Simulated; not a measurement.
```xyz
15

C     1.556    0.943    0.953
Sn   -0.002   -0.006   -0.167
C    -1.526   -0.866    1.068
N     0.944   -1.282   -1.429
N    -0.987    1.170   -1.495
H     2.283    1.377    0.265
H     2.062    0.218    1.591
H     1.145    1.734    1.581
H    -1.096   -1.609    1.740
H    -2.275   -1.346    0.438
H    -2.011   -0.093    1.666
H     1.593   -1.920   -0.988
H     0.317   -1.826   -2.008
H    -1.625    1.838   -1.085
H    -0.379    1.668   -2.131
```

Total charge 0; spin multiplicity 1. Sn: def2 effective core potential.

List the CAM-B3LYP/def2-TZVPP orbital energies in eV. (Best estimate.)

Computed: Occupied: -390.46, -390.46, -278.45, -278.45, -140.21, -95.14, -95.11, -95.08, -29.55, -29.42, -29.33, -29.24, -29.22, -24.42, -23.92, -20.98, -20.62, -14.85, -14.30, -14.24, -12.92, -12.87, -12.68, -12.66, -11.00, -10.62, -9.61, -8.27, -8.20. Lowest empty: 1.05, 1.53, 1.98, 2.11, 3.23, 3.26, 3.50, 3.82.
